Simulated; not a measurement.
All-electron atom: As3+ in [Ne] 3s2 3p5 3d10 4s2 4d1 (not the ground configuration).

Calculated with a radial shooting solver on a logarithmic mesh with Libxc functionals: scalar-relativistic Kohn-Sham, OLYP, spin-polarised, spherical densities, finite nucleus; open shells are filled with parallel spins first; Fermi nuclear charge, rms radius 4.0968 fm.

Energy parts (eV):
part                       energy
total                  -61334.354
kinetic                 62520.123
electron-nucleus      -146388.598
Hartree                 24787.230
exchange-correlation    -2253.109

Orbitals (lengths in bohr, moments of r in powers of bohr):
1s up: occ. 1; eigenvalue (eV) -11777.41; <1/r> 33.46
1s down: occ. 1; eigenvalue (eV) -11776.65; <1/r> 33.46
2s up: occ. 1; eigenvalue (eV) -1543.298; <1/r> 7.374
2s down: occ. 1; eigenvalue (eV) -1542.655; <1/r> 7.374
2p up: occ. 3; eigenvalue (eV) -1360.999; <1/r> 7.226
2p down: occ. 3; eigenvalue (eV) -1360.033; <1/r> 7.225
3s up: occ. 1; eigenvalue (eV) -243.0124; <1/r> 2.409
3s down: occ. 1; eigenvalue (eV) -241.0858; <1/r> 2.405
3p up: occ. 3; eigenvalue (eV) -186.0998; <1/r> 2.264
3p down: occ. 2; eigenvalue (eV) -184.2019; <1/r> 2.259
3d up: occ. 5; eigenvalue (eV) -92.0290; <1/r> 1.981
3d down: occ. 5; eigenvalue (eV) -90.3916; <1/r> 1.974
4s up: occ. 1; eigenvalue (eV) -50.4311; <1/r> 0.7963
4s down: occ. 1; eigenvalue (eV) -49.3787; <1/r> 0.8045
4p up: occ. 0; eigenvalue (eV) -37.9741; <1/r> 0.6896
4p down: occ. 0; eigenvalue (eV) -36.7806; <1/r> 0.6926
4d up: occ. 1; eigenvalue (eV) -21.2088; <1/r> 0.4958
4d down: occ. 0; eigenvalue (eV) -20.3780; <1/r> 0.4755
4f up: occ. 0; eigenvalue (eV) -10.7092; <1/r> 0.2664
5s up: occ. 0; eigenvalue (eV) -19.1950; <1/r> 0.3620
5d up: occ. 0; eigenvalue (eV) -10.5135; <1/r> 0.2431

The highest occupied level is 4d up at -21.209 eV. The configuration is held as typed, so some empty levels lie below it. Summed over all electrons, <r^2> = 22.41 bohr^2, which gives a Langevin (diamagnetic) susceptibility term of -17.7 x 10^-6 cm^3/mol.

Run on one thread of a shared host, so times are rough (Arm Neoverse N1): 0.25 s of CPU time, 0.25 s wall, 16 iterations on 2213 mesh points.
